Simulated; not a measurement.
Problem. The mean radii <r> (bohr) of the occupied orbitals of an atom or ion are listed with their occupations. Method: Dirac Kohn-Sham, SOGGA, spin-unpolarised, spherical densities, point nucleus; computed with a radial shooting solver on a logarithmic mesh with Libxc functionals.

| orbital | occ. | <r> |
|---|---|---|
| 1s1/2 | 2 | 0.01008 |
| 2s1/2 | 2 | 0.04146 |
| 2p1/2 | 2 | 0.03248 |
| 2p3/2 | 4 | 0.04557 |
| 3s1/2 | 2 | 0.1098 |
| 3p1/2 | 2 | 0.1020 |
| 3p3/2 | 4 | 0.1253 |
| 3d3/2 | 4 | 0.1069 |
| 3d5/2 | 6 | 0.1133 |
| 4s1/2 | 2 | 0.2359 |
| 4p1/2 | 2 | 0.2322 |
| 4p3/2 | 4 | 0.2751 |
| 4d3/2 | 4 | 0.2667 |
| 4d5/2 | 6 | 0.2782 |
| 4f5/2 | 6 | 0.2578 |
| 4f7/2 | 8 | 0.2631 |
| 5s1/2 | 2 | 0.4689 |
| 5p1/2 | 2 | 0.4786 |
| 5p3/2 | 4 | 0.5642 |
| 5d3/2 | 4 | 0.5998 |
| 5d5/2 | 6 | 0.6260 |
| 6s1/2 | 2 | 0.9745 |
| 6p1/2 | 2 | 1.051 |
| 5f5/2 | 6 | 0.7455 |
| 5f7/2 | 8 | 0.7643 |
| 6p3/2 | 4 | 1.299 |
| 6d3/2 | 4 | 1.789 |
| 6d5/2 | 5 | 1.938 |
| 6f5/2 | 1 | 17.60 |

Name the element and its charge. Open shells, if any, fill j = l - 1/2 first.

Solution. Z = 110, darmstadtium, charge 0: Ds in [Rn] 5f14 6d9 6f1. The 1s radius gives Z: for a bare nucleus <r> = (2 gamma + 1)/(2Z) with gamma = sqrt(1 - (Z/c)^2), 0.009967 bohr for Z = 110, and screening makes it slightly larger (0.01008 here). The occupations add up to 110, and the charge is Z minus that.

The run behind this needed 0.56 s on one thread (processor not recorded).
